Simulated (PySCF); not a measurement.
Caution: the highest occupied level lies above zero, a sign of self-interaction error and of too few diffuse functions.

## CH2BO, SMILES `[BH-]C=O` (charge -1, multiplicity 3)

These are PBE0-D3(BJ)/def2-TZVPD (PySCF 2.14.0) values and carry that method's errors.

```
Item                                                           Result
-----------------------------  --------------------------------------
highest occupied spin orbital                                 0.16 eV
total energy                                             -139.1978 Ha
cost                           about 30 core-seconds (a rough figure)
```

Bonded distances (Å): B1–C2 1.518, B1–H4 1.208, C2–O3 1.259, C2–H5 1.124. Angles (°): C2–B1–H4 129.0, B1–C2–O3 127.4, B1–C2–H5 116.9, O3–C2–H5 115.6.
Charge -1, spin multiplicity 3.
